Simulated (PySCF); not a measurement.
Isomers of C4H5ClF2O, mass 142.000 u with the commonest isotopes. Level of theory: B3LYP/def2-SVPD in PySCF (dipole) on a GFN2-xTB geometry, gas phase. One conformer each, none proved a minimum here; rigid rotors.

**Question.** Order these by rotational constant B, largest first.
A. `[F:1][C:2]([F:3])([Cl:4])[C@@H:5]1[CH2:6][CH2:7][O:8]1` with F1–C2–C5–C6 -179°
B. `[F:1][CH2:2][C@@:3]([F:4])([Cl:5])[C@H:6]1[CH2:7][O:8]1` with F1–C2–C3–F4 -168°, C2–C3–C6–C7 -49°
C. `[F:1][C:2]([F:3])([Cl:4])[CH:5]1[CH2:6][O:7][CH2:8]1` with F1–C2–C5–C6 44°

**Answer.** B (1484 MHz), A (1448 MHz), C (1266 MHz).

**Question.** Order these by rotational constant C, smallest first.
A. `[CH3:1][C@:2]1([C:3]([F:4])([F:5])[Cl:6])[CH2:7][O:8]1` with C1–C2–C3–F4 -173°
B. `[F:1][CH2:2][C@@:3]([F:4])([Cl:5])[C@H:6]1[CH2:7][O:8]1` with F1–C2–C3–F4 -168°, C2–C3–C6–C7 -49°
C. `[F:1][C:2]([F:3])([Cl:4])[C@@H:5]1[CH2:6][CH2:7][O:8]1` with F1–C2–C5–C6 -179°
D. `[F:1][C:2]([F:3])([Cl:4])[CH:5]1[CH2:6][O:7][CH2:8]1` with F1–C2–C5–C6 44°

**Answer.** D (1084 MHz), C (1308 MHz), B (1337 MHz), A (1368 MHz).

**Question.** Order these by out-of-plane moment Σ m c² = (Ia + Ib − Ic)/2, largest first.
A. `[F:1][C:2]([F:3])([Cl:4])[C@@H:5]1[CH2:6][CH2:7][O:8]1` with F1–C2–C5–C6 -179°
B. `[CH3:1][C@:2]1([C:3]([F:4])([F:5])[Cl:6])[CH2:7][O:8]1` with C1–C2–C3–F4 -173°
C. `[F:1][CH2:2][C@@:3]([F:4])([Cl:5])[C@H:6]1[CH2:7][O:8]1` with F1–C2–C3–F4 -168°, C2–C3–C6–C7 -49°
D. `[F:1][C:2]([F:3])([Cl:4])[CH:5]1[CH2:6][O:7][CH2:8]1` with F1–C2–C5–C6 44°

**Answer.** C (104.30 u·Å²), B (92.10 u·Å²), A (80.16 u·Å²), D (51.97 u·Å²).

| SMILES | point group | Ia (u·Å²) | Ib (u·Å²) | Ic (u·Å²) | κ | μa (D) | μb (D) | μc (D) |
| --- | --- | --- | --- | --- | --- | --- | --- | --- |
| FC(F)(Cl)[C@@H]1CCO1 | C1 | 197.74 | 349.05 | 386.47 | -0.78 | 2.45 | 0.55 | 1.73 |
| C[C@]1(C(F)(F)Cl)CO1 | C1 | 211.14 | 342.57 | 369.49 | -0.79 | 1.97 | 0.63 | 1.51 |
| FC(F)(Cl)C1COC1 | C1 | 170.68 | 399.31 | 466.05 | -0.81 | 0.30 | 0.37 | 1.48 |
| FC[C@@](F)(Cl)[C@H]1CO1 | C1 | 246.08 | 340.54 | 378.02 | -0.59 | 0.64 | 0.17 | 0.39 |

Cost: 4 timed runs behind this (TDDFT B3LYP/def2-SVPD; inputs of 13 atoms) took 74 to 78 s of wall time each, on one thread of Arm Neoverse N1. The hosts were shared with other jobs.
